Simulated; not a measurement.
Two members of one family (Series CuX(IH)), computed with an electronic-structure code in the gas phase. The two geometries come from different levels. A negative affinity means that the extra electron isn't bound at that geometry and level; within about 0.2 eV of zero the sign isn't settled. Binding counts from free atoms in the multiplicity of their measured ground term, without zero-point energy. Names give formal oxidation states. A dash marks a value that wasn't run or was left out as unsound. The structures are stationary points that may keep the symmetry of their start. Remarks come from the PBE and PBE0 runs and from stability tests at other levels; not every state was tested. A HOMO above zero means that the electron is unbound at that level and held by the basis, or that self-interaction error raises the level; the energy of removing that electron tells which.

First: Cu(IH)F (singlet, charge 0, PBE0-D4/def2-SVP geometry).

```xyz
11

Cu   -0.5468   -1.4094    2.0560
C    -0.1472   -0.3799    0.5543
N     0.3014   -0.7870   -0.6567
C     0.4898    0.2573   -1.5355
C     0.1465    1.3816   -0.8561
N    -0.2333    0.9625    0.4001
H     0.4716   -1.7615   -0.8676
H     0.8462    0.1229   -2.5530
H     0.1420    2.4238   -1.1619
H    -0.5456    1.5702    1.1460
F    -0.9245   -2.3805    3.4744
```

```json
{"level": "PBE-D4/def2-SVP", "HOMO (eV)": "-4.25", "LUMO (eV)": "-1.06", "gap (eV)": "3.19", "vertical IE (eV)": "–", "vertical EA (eV)": "–", "vertical triplet (eV)": "–", "binding per atom (eV)": "4.59"}
{"level": "PBE-D4/def2-TZVP", "HOMO (eV)": "-4.85", "LUMO (eV)": "-1.40", "gap (eV)": "3.45", "vertical IE (eV)": "8.19", "vertical EA (eV)": "–", "vertical triplet (eV)": "4.05", "binding per atom (eV)": "4.51"}
{"level": "PBE-D4/def2-TZVPD", "HOMO (eV)": "-4.91", "LUMO (eV)": "-1.51", "gap (eV)": "3.41", "vertical IE (eV)": "–", "vertical EA (eV)": "-0.31", "vertical triplet (eV)": "–", "binding per atom (eV)": "4.51"}
{"level": "PBE0-D4/def2-TZVP", "HOMO (eV)": "-6.13", "LUMO (eV)": "-0.47", "gap (eV)": "5.67", "vertical IE (eV)": "8.16", "vertical EA (eV)": "–", "vertical triplet (eV)": "3.98", "binding per atom (eV)": "4.33"}
{"level": "PBE0-D4/def2-TZVPD", "HOMO (eV)": "-6.18", "LUMO (eV)": "-0.59", "gap (eV)": "5.59", "vertical IE (eV)": "–", "vertical EA (eV)": "-0.47", "vertical triplet (eV)": "–", "binding per atom (eV)": "4.34"}
```

Metal–donor distances: 1 × C 1.86 Å, 1 × F 1.76 Å. Remarks: HOMO above zero (-1 doublet).

Second: Cu(IH)(OH) (singlet, charge 0, r2SCAN-D4/def2-SVP geometry).

Cartesian coordinates in Å:
```
Cu 1.670 1.315 -0.306
C 0.236 0.190 -0.084
N -0.605 -0.322 -1.034
C -1.587 -1.141 -0.504
C -1.370 -1.163 0.843
N -0.270 -0.354 1.065
H -0.498 -0.104 -2.017
H -2.342 -1.631 -1.111
H -1.899 -1.678 1.640
H 0.141 -0.165 1.971
O 3.033 2.403 -0.638
H 3.493 2.649 0.176
```

Q: Estimate the same table for the second.

A: 
```json
{"level": "PBE-D4/def2-SVP", "HOMO (eV)": "-3.55", "LUMO (eV)": "-0.88", "gap (eV)": "2.67", "vertical IE (eV)": "–", "vertical EA (eV)": "–", "vertical triplet (eV)": "–", "binding per atom (eV)": "4.50"}
{"level": "PBE-D4/def2-TZVP", "HOMO (eV)": "-4.15", "LUMO (eV)": "-1.22", "gap (eV)": "2.93", "vertical IE (eV)": "7.32", "vertical EA (eV)": "–", "vertical triplet (eV)": "3.64", "binding per atom (eV)": "4.42"}
{"level": "PBE-D4/def2-TZVPD", "HOMO (eV)": "-4.32", "LUMO (eV)": "-1.35", "gap (eV)": "2.97", "vertical IE (eV)": "–", "vertical EA (eV)": "-0.40", "vertical triplet (eV)": "–", "binding per atom (eV)": "4.43"}
{"level": "PBE0-D4/def2-TZVP", "HOMO (eV)": "-5.49", "LUMO (eV)": "-0.32", "gap (eV)": "5.17", "vertical IE (eV)": "7.41", "vertical EA (eV)": "–", "vertical triplet (eV)": "3.78", "binding per atom (eV)": "4.24"}
{"level": "PBE0-D4/def2-TZVPD", "HOMO (eV)": "-5.63", "LUMO (eV)": "-0.46", "gap (eV)": "5.17", "vertical IE (eV)": "–", "vertical EA (eV)": "-0.55", "vertical triplet (eV)": "–", "binding per atom (eV)": "4.25"}
```

Metal–donor distances: 1 × C 1.84 Å, 1 × O 1.77 Å. Remarks: HOMO above zero (-1 doublet).

Wall-clock times: PBE-D4/def2-SVP single point (2 runs, 11 to 12 atoms), 1.4 to 2.2 s each on 2 to 4 threads; PBE-D4/def2-TZVPD single point (4 runs, 11 to 12 atoms), 2.3 to 18 s each on 2 to 4 threads, plus one NVIDIA H100 GPU for 2 of the runs; PBE-D4/def2-TZVP single point (6 runs, 11 to 12 atoms), 3.2 to 27 s each on 2 to 4 threads; r2SCAN-D4/def2-SVP relaxation (12 atoms), 12 s on 4 threads; PBE0-D4/def2-TZVPD single point (4 runs, 11 to 12 atoms), 1.9 to 49 s each on 2 to 4 threads, plus one NVIDIA H100 GPU for 2 of the runs; PBE0-D4/def2-SVP relaxation (11 atoms), 15 s on 2 threads; PBE0-D4/def2-TZVP single point (6 runs, 11 to 12 atoms), 4.5 to 49 s each on 2 to 4 threads. They ran on 2 to 4 threads of AMD EPYC 7R13 or Intel Xeon Platinum 8223CL, plus one NVIDIA H100 GPU for 4 of the runs. Launch command of the longest: `dft run in.yaml --threads 2 --pin off --events-out ev --progress --plain --max-ram 22528MiB --backend cpu`. The times give a sense of scale, and aren't a controlled comparison. The hosts and some GPUs were shared with other jobs. The program was a development build.
